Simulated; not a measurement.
Reactions of `B[N](C)[GeH3]`.

Calculated with an electronic-structure code (gas phase, PBE0-D4/def2-TZVP geometries, no zero-point term in ΔE). CCSD(T)/CBS is the MP2 limit (def2-TZVPP, def2-QZVPP) plus CCSD(T) − MP2 in def2-TZVPP, frozen cores. This one scheme is used for every species. Functionals use def2-TZVPP. For Ge outer-core shells are correlated without core-valence functions, which leaves a few kJ/mol of doubt a bond. Scalar relativity is left out up to krypton. One conformer a species, not always the lowest.

```json
{"reaction": "`B[N](C)[GeH3]` + `N[SiH2]S` → `N[SiH2][S][GeH3]` + `BNC`", "CCSD(T)/CBS(def2) (kJ/mol)": "-53"}
{"reaction": "`B[N](C)[GeH3]` + `C[O][AlH][CH2]F` → `[BH2][Al]([CH2]F)[O]C` + `C[NH][GeH3]`", "CCSD(T)/CBS(def2) (kJ/mol)": "?"}
{"reaction": "`B[N](C)[GeH3]` + `O[SiH](O)O` → `O[SiH](O)[O][GeH3]` + `BNC`", "CCSD(T)/CBS(def2) (kJ/mol)": "?"}
{"reaction": "`B[N](C)[GeH3]` + `O=CO` → `BC(=O)O` + `C[NH][GeH3]`", "CCSD(T)/CBS(def2) (kJ/mol)": "156"}
{"reaction": "`B[N](C)[GeH3]` + `F[CH]([SiH3])[GeH3]` → `B[CH](F)[GeH3]` + `C[N]([SiH3])[GeH3]`", "CCSD(T)/CBS(def2) (kJ/mol)": "?"}
{"reaction": "`B[N](C)[GeH3]` + `B1BO1` → `BB1BO1` + `C[NH][GeH3]`", "CCSD(T)/CBS(def2) (kJ/mol)": "157"}
{"reaction": "`B[N](C)[GeH3]` + `OC1=CC1` → `COC1=CC1` + `B[NH][GeH3]`", "CCSD(T)/CBS(def2) (kJ/mol)": "9"}
{"reaction": "`B[N](C)[GeH3]` + `O[SiH2]S` → `O[SiH](S)[GeH3]` + `BNC`", "CCSD(T)/CBS(def2) (kJ/mol)": "-7"}
{"reaction": "`B[N](C)[GeH3]` + `C=C[NH][GeH3]` → `B[N]([GeH3])C=C` + `C[NH][GeH3]`", "CCSD(T)/CBS(def2) (kJ/mol)": "8"}
{"reaction": "`B[N](C)[GeH3]` + trifluoromethane → `F[C](F)(F)[GeH3]` + `BNC`", "CCSD(T)/CBS(def2) (kJ/mol)": "40"}
```

**Question.** Fill in the missing values. (Best estimate.)

**Answer.** Computed: `B[N](C)[GeH3]` + `C[O][AlH][CH2]F` → `[BH2][Al]([CH2]F)[O]C` + `C[NH][GeH3]`: +189.1 kJ/mol; `B[N](C)[GeH3]` + `O[SiH](O)O` → `O[SiH](O)[O][GeH3]` + `BNC`: -36.4 kJ/mol; `B[N](C)[GeH3]` + `F[CH]([SiH3])[GeH3]` → `B[CH](F)[GeH3]` + `C[N]([SiH3])[GeH3]`: +67.5 kJ/mol.

Largest T1 diagnostic: 0.019, for `BC(=O)O`.

Wall times of runs on species here (5 to 13 atoms): PBE0-D4/def2-TZVPP single point (25 runs), 0.65 to 20 s each on 2 to 4 threads, plus one NVIDIA H100 GPU for one of the runs; PBE0-D4/def2-TZVP relaxation (25 runs), 3.8 s to 3.9 min each on 2 to 4 threads, plus one NVIDIA H100 GPU for 3 of the runs; CCSD(T)/def2-QZVPP single point (3 runs), 28 s to 8 min each on 2 to 4 threads; PBE0-D4/def2-TZVP vibrational analysis (17 runs), 11 s to 9.5 min each on 2 to 4 threads, plus one NVIDIA H100 GPU for one of the runs. They ran on various AMD EPYC and Arm Neoverse processors (where recorded). Some hosts and some GPUs were shared, and the program was a development build.
